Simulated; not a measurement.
Isoelectronic series with 59 electrons, each ion in its NIST ground configuration. All-electron calculation, scalar-relativistic Kohn-Sham, PBEsol, spin-polarised, spherical densities, finite nucleus; open shells are filled with parallel spins first (spin-orbit coupling, left out, can overturn this in heavy ions); Fermi nuclear charge, rms radius of each element as measured or else 0.836 A^(1/3) + 0.57 fm. Program: a radial shooting solver on a logarithmic mesh with Libxc functionals. Total energies (hartree) and orbital eigenvalues (Ry) (* marks an orbital that is empty in some or all of the ions):

| ion | configuration | E (hartree) | 5p down* | 4f down | 4f up | 5p up* |
|---|---|---|---|---|---|---|
| Dy7+ | [Kr] 4d10 4f9 5s2 5p2 | -12138.6856 | -8.15298 | -7.24039 | -7.62202 | -8.51269 |
| Tm10+ | [Kr] 4d10 4f11 5s2 | -13531.5870 | -12.72540 | -12.48850 | -12.70047 | -12.83403 |
| Hf13+ | [Kr] 4d10 4f11 5s2 | -15016.3043 | -18.33935 | -19.80275 | -20.04685 | -18.44961 |
| Re16+ | [Kr] 4d10 4f11 5s2 | -16593.6172 | -24.80692 | -28.43611 | -28.71088 | -24.92027 |
| Pt19+ | [Kr] 4d10 4f12 5s1 | -18266.6550 | -31.70070 | -37.48697 | -37.73513 | -31.97883 |
| Tl22+ | [Kr] 4d10 4f13 | -20039.1853 | -39.54253 | -47.58599 | -47.69271 | -39.58968 |
| Po25+ | [Kr] 4d10 4f13 | -21912.3186 | -48.40085 | -59.64637 | -59.76224 | -48.44985 |
| Fr28+ | [Kr] 4d10 4f13 | -23889.9369 | -58.08473 | -72.89042 | -73.01531 | -58.13576 |
| Th31+ | [Kr] 4d10 4f13 | -25976.1779 | -68.59725 | -87.30512 | -87.43893 | -68.65047 |
| Np34+ | [Kr] 4d10 4f13 | -28176.0293 | -79.94369 | -102.8812 | -103.0239 | -79.99922 |
| Cm37+ | [Kr] 4d10 4f13 | -30493.5883 | -92.13119 | -119.6124 | -119.7638 | -92.18914 |
| Es40+ | [Kr] 4d10 4f13 | -32935.3263 | -105.1682 | -137.4937 | -137.6539 | -105.2286 |
| No43+ | [Kr] 4d10 4f13 | -35507.5587 | -119.0644 | -156.5219 | -156.6908 | -119.1275 |

4f down drops below 5p down between Tm10+ and Hf13+. 4f up drops below 5p up between Tm10+ and Hf13+.

Run times: 13 timed runs behind this took 0.21 to 0.25 s of wall time each (median 0.23 s), on one thread (processor not recorded).
